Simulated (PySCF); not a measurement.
The aim was a calculation of Be, charge +1, doublet with CASSCF(3,4)/6-31G* (PySCF).

The PySCF input:
```python
from pyscf import gto, scf, mcscf
import numpy

mol = gto.Mole()
mol.atom = '''
    Be    0.00000000    0.00000000    0.00000000
'''
mol.basis = '6-31g*'
mol.charge = 1
mol.spin = 1
mol.verbose = 4
mol.build()

mf = scf.ROHF(mol)
mf.kernel()
mc = mcscf.CASSCF(mf, 15, 3)
mc.fix_spin_(ss=0.75)
mc.kernel()
occ = numpy.linalg.eigvalsh(mc.fcisolver.make_rdm1(mc.ci, mc.ncas, mc.nelecas))[::-1]
ss = mc.fcisolver.spin_square(mc.ci, mc.ncas, mc.nelecas)[0]
print('natural occupations', occ.round(4), ' <S^2>', round(ss, 4))
```

Output, abridged:

```
nuclear repulsion = 0
number of shells = 6
number of NR pGTOs = 27
number of NR cGTOs = 14
basis = 6-31g*
ecp = {}

******** <class 'pyscf.scf.rohf.ROHF'> ********
method = ROHF
initial guess = minao
damping factor = 0
level_shift factor = 0
DIIS = <class 'pyscf.scf.diis.CDIIS'>
diis_start_cycle = 1
diis_space = 8
diis_damp = 0
SCF conv_tol = 1e-09
SCF conv_tol_grad = None
SCF max_cycles = 50
direct_scf = True
direct_scf_tol = 1e-13
num. doubly occ = 1  num. singly occ = 1
Set gradient conv threshold to 3.16228e-05
init E= -14.5657137113461
  HOMO = -0.299904592274646  LUMO = 0.0840992816875322  gap/eV = 10.44928
cycle= 1 E= -14.265883815948  delta_E=  0.3  |g|= 0.0721  |ddm|= 0.692
  HOMO = -0.486531724033604  LUMO = -0.203659829742539  gap/eV = 7.69734
cycle= 2 E= -14.2751680879411  delta_E= -0.00928  |g|= 0.0116  |ddm|= 0.355
  HOMO = -0.468591364165918  LUMO = -0.188628345465733  gap/eV = 7.61818
cycle= 3 E= -14.2754070620719  delta_E= -0.000239  |g|= 0.000449  |ddm|= 0.0658
  HOMO = -0.468203267467078  LUMO = -0.188710163822313  gap/eV = 7.60539
cycle= 4 E= -14.2754072999707  delta_E= -2.38e-07  |g|= 5.05e-05  |ddm|= 0.0023
  HOMO = -0.468232337862525  LUMO = -0.18869618594139  gap/eV = 7.60657
cycle= 5 E= -14.2754073045055  delta_E= -4.53e-09  |g|= 4.14e-06  |ddm|= 0.000257
  HOMO = -0.468233349724025  LUMO = -0.188695713728764  gap/eV = 7.60661
cycle= 6 E= -14.2754073045243  delta_E= -1.89e-11  |g|= 2.56e-06  |ddm|= 8.73e-06
  HOMO = -0.468235693416594  LUMO = -0.188695439211057  gap/eV = 7.60668
Extra cycle  E= -14.2754073045359  delta_E= -1.16e-11  |g|= 3.32e-07  |ddm|= 1.24e-05
converged SCF energy = -14.2754073045359
Traceback (most recent call last):
  File "input.py", line 18, in <module>
  File "site-packages/pyscf/mcscf/mc1step.py", line 870, in kernel
  File "site-packages/pyscf/mcscf/casci.py", line 878, in check_sanity
AssertionError
```

Q: Find the mistake and give the fix.

A: The active space reaches past the basis. The run stops with an error: `AssertionError`. Mend: 4 orbitals.
```diff
 mf.kernel()
-mc = mcscf.CASSCF(mf, 15, 3)
+mc = mcscf.CASSCF(mf, 4, 3)
 mc.fix_spin_(ss=0.75)
```
The mended run converges to -14.27587 Eh.
